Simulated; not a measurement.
Values are calculated unless marked as measured or tabulated.
Co, configuration [Ar] 3d7 4s2.

Code: a radial shooting solver on a logarithmic mesh with Libxc functionals. Model: scalar-relativistic Kohn-Sham, revPBE, spin-polarised, spherical densities, finite nucleus; open shells are filled with parallel spins first; Fermi nuclear charge, rms radius 3.7875 fm.

Energy parts (hartree):
| part | energy |
|---|---|
| total | -1393.36400 |
| kinetic | 1411.35517 |
| electron-nucleus | -3337.78497 |
| Hartree | 592.62074 |
| exchange-correlation | -59.55494 |

Orbitals (lengths in bohr, moments of r in powers of bohr; <r^-3> diverges for s and p1/2):
| orbital | occ. | eigenvalue (hartree) | <1/r> | <r^-3> | <r^4> |
|---|---|---|---|---|---|
| 1s up | 1 | -279.0513 | 27.04 | - | 0.00004637 |
| 1s down | 1 | -279.0515 | 27.04 | - | 0.00004637 |
| 2s up | 1 | -33.05652 | 5.812 | - | 0.01036 |
| 2s down | 1 | -33.00042 | 5.819 | - | 0.01031 |
| 2p up | 3 | -28.29991 | 5.702 | 548.6 | 0.007865 |
| 2p down | 3 | -28.25788 | 5.708 | 549.9 | 0.007810 |
| 3s up | 1 | -3.81480 | 1.835 | - | 0.7733 |
| 3s down | 1 | -3.69320 | 1.828 | - | 0.7846 |
| 3p up | 3 | -2.46095 | 1.691 | 69.37 | 1.083 |
| 3p down | 3 | -2.34145 | 1.682 | 68.51 | 1.114 |
| 3d up | 5 | -0.34432 | 1.300 | 5.994 | 6.354 |
| 3d down | 2 | -0.23726 | 1.255 | 5.649 | 9.884 |
| 4s up | 1 | -0.20783 | 0.4591 | - | 159.0 |
| 4s down | 1 | -0.18790 | 0.4360 | - | 192.7 |

The highest occupied level is 4s down at -5.113 eV. Spin moment in Bohr magnetons: 3.

The calculation behind this took 0.2 s on one thread (processor not recorded).
